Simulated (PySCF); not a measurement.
A GIAO shielding run with PySCF (density fitting, scalar relativity only through the core potential, gas phase) on [PtMe(CO)3]- ([CH3][Pt-](<-[C-]#[O+])(<-[C-]#[O+])<-[C-]#[O+], [C4H3O3Pt]-):

```
$ OMP_NUM_THREADS=1 python probes_run.py task.json out

{"job": {"kind": "nmr", "xc": "KT2", "basis": {"default": "pcSseg-1", "Pt": "def2-TZVP"}, "pop": false}, "charge": -1, "multiplicity": 1}
Pt     0.034517    -0.008836    -0.682439
C     -0.020297    -0.005240     1.539566
H     -1.055390     0.075908     1.906973
H      0.552891     0.842872     1.945982
H      0.413204    -0.932856     1.945644
C      1.934844    -0.013091    -0.988314
O      3.088704    -0.013033    -1.099656
C     -0.913588     1.619972    -1.061364
O     -1.505725     2.605015    -1.211916
C     -0.918146    -1.636531    -1.055973
O     -1.512955    -2.619681    -1.207614
```

Hardware: 1 thread of an AMD EPYC 7R43 64-Core, shared host.

(1) How large is the calculation?

(2) How long does it take, and how much memory does it need?

(3) And these other runs on the same molecule and hardware: GIAO shielding at PBE0/pcSseg-1 (def2-TZVP on Pt)?

Results:

(1) 70 electrons, 174 basis functions and 920 auxiliary functions.

(2) 45 s of wall time, with 18 SCF cycles; peak memory 1 GiB. Times on a shared host scatter by some tens of per cent.

(3) PBE0/pcSseg-1 (def2-TZVP on Pt): 174 functions, 41 s.
